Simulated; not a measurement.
Reactions of `C[BH][GeH2][CH3]`.

Isolated molecules relaxed with PBE0-D4/def2-TZVP; ΔE leaves out vibrations. CBS: MP2 limit from def2 TZ/QZ plus the TZ coupled-cluster correction, frozen cores. This one scheme is used for every species. DFT in def2-TZVPP. B3LYP here is the variant with VWN-RPA as its local correlation; programs differ in this. Elements past krypton have def2 core potentials. For Ge, Hf, Se outer-core shells are correlated without core-valence functions, which leaves a few kJ/mol of doubt a bond. Scalar relativity is left out up to krypton. Each species was taken in one conformer, which may not be the lowest.

| reaction | CCSD(T)/CBS(def2) (kJ/mol) |
| --- | --- |
| `C[BH][GeH2][CH3]` + CH₃OH → `C[O][GeH2][CH3]` + `BC` | ? |
| `C[BH][GeH2][CH3]` + `[OH][Hf]([F])([SH])[Cl]` → `C[S][Hf]([OH])([F])[Cl]` + `[BH2][GeH2][CH3]` | 74 |
| `C[BH][GeH2][CH3]` + `FCC=[Se]` → `[CH3][GeH2][CH]=[Se]` + `CBCF` | -33 |
| `C[BH][GeH2][CH3]` + `O[SiH](O)F` → `CBO[SiH](O)F` + `[CH3][GeH3]` | -150 |
| `C[BH][GeH2][CH3]` + `C=COC` → `C=COCC` + `C[BH][GeH3]` | 14 |
| `C[BH][GeH2][CH3]` + `CC(=O)O` → `CBOC(C)=O` + `[CH3][GeH3]` | -125 |
| `C[BH][GeH2][CH3]` + `CNC=[Se]` → `CBNC=[Se]` + `[CH3][GeH2][CH3]` | ? |

Task: Fill in the missing values. (Estimate.)

Result: the program gave: `C[BH][GeH2][CH3]` + CH₃OH → `C[O][GeH2][CH3]` + `BC`: -39.4 kJ/mol; `C[BH][GeH2][CH3]` + `CNC=[Se]` → `CBNC=[Se]` + `[CH3][GeH2][CH3]`: -177.1 kJ/mol.

Largest T1 diagnostic: 0.017, for `CBNC=[Se]`.

Wall-clock times of runs on species here (6 to 13 atoms): PBE0-D4/def2-TZVPP single point (21 runs), 1.1 to 5.5 s each on 2 to 4 threads, plus one NVIDIA H100 GPU for one of the runs; PBE0-D4/def2-TZVP vibrational analysis (16 runs), 29 s to 7.5 min each on 2 to 4 threads. They ran on various AMD EPYC, Arm Neoverse and Intel Xeon processors (where recorded). Some hosts and some GPUs were shared, and the program was a development build.
